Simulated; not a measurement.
The numbers below are computed, except where a source is named.
Species: Ho2+. Configuration: [Xe] 4f11 (the NIST ground configuration). Code: a radial shooting solver on a logarithmic mesh with Libxc functionals. Model: scalar-relativistic Kohn-Sham, TASK exchange with Perdew-Wang LDA correlation, spin-polarised, spherical densities, finite nucleus; open shells are filled with parallel spins first (spin-orbit coupling, left out, can overturn this in heavy ions); meta-GGA in the generalised Kohn-Sham scheme; Fermi nuclear charge, rms radius 5.2022 fm.

Local quantities along the radius. ELF = 1/(1 + alpha^2) is the electron localisation function; alpha = (tau - tau_W)/tau_unif compares the Pauli kinetic energy density with that of the uniform gas (summed over spins); 4 pi r^2 rho is in e/bohr; s = |grad rho|/(2 (3 pi^2)^(1/3) rho^(4/3)) is the reduced gradient; r v_xc is r times the local exchange-correlation potential of spin up (hartree bohr, multiplicative part alone). tau is taken from the large components.

r (bohr),ELF,alpha,4 pi r^2 rho,s,r v_xc
0.001018,0.999,0.02382,5.138,0.8467,-0.2319
0.001194,0.999,0.02429,6.634,0.7830,-0.2342
0.001391,0.999,0.02495,8.423,0.7318,-0.2394
0.001619,0.999,0.02585,10.65,0.6886,-0.2472
0.001885,0.999,0.02705,13.39,0.6527,-0.2575
0.002194,0.999,0.02863,16.75,0.6233,-0.2701
0.002575,0.999,0.03081,21.03,0.5988,-0.2857
0.002997,0.999,0.03351,25.90,0.5813,-0.3024
0.003489,0.999,0.03704,31.59,0.5690,-0.3205
0.004062,0.998,0.04169,38.13,0.5617,-0.3395
0.004729,0.998,0.04788,45.43,0.5594,-0.3588
0.005549,0.997,0.05680,53.79,0.5624,-0.3784
0.00646,0.995,0.06861,62.07,0.5704,-0.3958
0.007521,0.993,0.08535,70.25,0.5836,-0.4127
0.008755,0.988,0.1097,77.76,0.6023,-0.4326
0.01027,0.978,0.1485,84.25,0.6276,-0.4678
0.01196,0.959,0.2057,88.38,0.6563,-0.5322
0.01392,0.920,0.2954,90.07,0.6869,-0.6349
0.01621,0.840,0.4364,89.22,0.7136,-0.7342
0.01887,0.702,0.6508,86.35,0.7247,-0.7421
0.02215,0.520,0.9611,82.48,0.6997,-0.6609
0.02578,0.383,1.270,79.91,0.6229,-0.6312
0.03001,0.328,1.430,80.45,0.4995,-0.6896
0.03494,0.363,1.325,85.48,0.3730,-0.7820
0.04068,0.475,1.051,94.91,0.2952,-0.8748
0.04774,0.622,0.7799,107.1,0.2835,-0.9572
0.05557,0.718,0.6274,116.8,0.3220,-1.026
0.06469,0.743,0.5886,120.2,0.3862,-1.104
0.07531,0.688,0.6740,115.4,0.4541,-1.174
0.08768,0.545,0.9136,104.7,0.4920,-1.158
0.1029,0.382,1.272,93.88,0.4451,-1.099
0.1198,0.345,1.378,90.86,0.3176,-1.170
0.1394,0.454,1.096,96.64,0.2220,-1.312
0.1623,0.627,0.7714,105.2,0.2330,-1.434
0.189,0.728,0.6107,106.2,0.3229,-1.508
0.2218,0.709,0.6411,92.89,0.4588,-1.576
0.2582,0.524,0.9532,71.30,0.5726,-1.470
0.3006,0.279,1.607,53.32,0.5260,-1.232
0.3499,0.260,1.685,47.84,0.2734,-1.366
0.4073,0.480,1.040,52.66,0.1571,-1.596
0.478,0.682,0.6822,57.57,0.2338,-1.735
0.5565,0.714,0.6330,53.94,0.3616,-1.801
0.6479,0.633,0.7610,42.90,0.4926,-1.796
0.7542,0.474,1.053,30.39,0.5891,-1.655
0.878,0.346,1.375,21.16,0.5944,-1.507
1.03,0.352,1.358,15.73,0.5252,-1.507
1.2,0.469,1.063,12.69,0.5165,-1.538
1.396,0.580,0.8507,9.926,0.6116,-1.525
1.626,0.604,0.8097,6.970,0.8003,-1.496
1.908,0.521,0.9590,4.088,1.121,-1.374
2.221,0.343,1.385,2.055,1.621,-0.8200
2.586,0.141,2.473,0.8479,2.456,0.08829
3.01,0.031,5.546,0.2874,3.825,0.1216
3.504,0.004,14.93,0.08267,6.051,-0.1436
4.112,0.000,46.80,0.01942,9.956,-0.1975
4.787,0.000,136.1,0.004454,16.20,-0.1613
5.573,0.000,368.2,0.0009352,27.40,-0.1077
6.488,0.000,996.7,0.0001708,50.21,-0.06369

On this mesh the ELF has minima near r = 0.030, 0.12, 0.35, 0.88 bohr, which separate the shells, and maxima near 0.065 (0.74), 0.19 (0.73), 0.56 (0.71), 1.6 (0.60).

Self-consistent cycle (total energy in hartree, residual of the potential): 1: -12598.77277, 1e+01; 2: -12610.86199, 5e+00; 3: -12613.37905, 2e+00; 4: -12612.94516, 2e+00; 5: -12613.90984, 2e-01; 6: -12613.91765, 9e-02; 7: -12613.91949, 3e-02; 8: -12613.91963, 1e-03; 9: -12613.91962, 2e-03; 10: -12613.91961, 4e-03; 11: -12613.91959, 6e-04; 12: -12613.91960, 5e-04; 13: -12613.91960, 4e-05; 14: -12613.91960, 6e-06.

Timing: the run behind this took 0.26 s of wall time on one thread (processor not recorded).
